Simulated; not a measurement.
# C2H6BeFSi: structure from calculated spectroscopic constants

These gas-phase data were calculated for one isomer of C2H6BeFSi at PBE0-D3(BJ)/def2-SVP (harmonic, unscaled wavenumbers; equilibrium rotational constants with average atomic masses):

```
rotational constants            : 5.907, 1.803, 1.423 GHz
all wavenumbers above 1500 cm⁻¹ : 3168, 3167, 3142, 3141, 3047, 3046
dipole moment                   : 2.41 D (PBE0/def2-TZVPD)
```

Candidates:

(1) `CC[SiH][Be][F]`, a doublet
(2) `C[Si](C)[Be][F]`, a doublet

Q: Assign the data to one candidate and say why.

A: Candidate (2). No mode falls between 2000 and 2380 cm⁻¹, where the Si–H stretch of (1) would stand.

The same quantities for all candidates:

```
     rotational constants (GHz)         wavenumbers above 1500 cm⁻¹  dipole (D)  E above the lowest, PBE0-D3(BJ)/def2-SVP (kcal/mol)
(1)          6.25, 1.749, 1.401  3143, 3136, 3104, 3053, 3047, 2212        2.14                                                  8.7
(2)         5.907, 1.803, 1.423  3168, 3167, 3142, 3141, 3047, 3046        2.41                                                  0.0
```

Harmonic stretches to hydrogen usually lie a few per cent above observed fundamentals. Each candidate is one conformer. Open shells are spin-unrestricted. Programs: an electronic-structure code.

Timing: 6 timed runs behind this (inputs of 11 atoms) needed 14 s to 2.5 min of wall time each (median 60 s), on 2 threads of Arm Neoverse V1. Launch command: `dft run input.yaml --threads 2 --pin off --max-ram 4350MiB --events-out events.jsonl --progress --plain --runs-dir runs`. The hosts were shared, and the program was a development build.
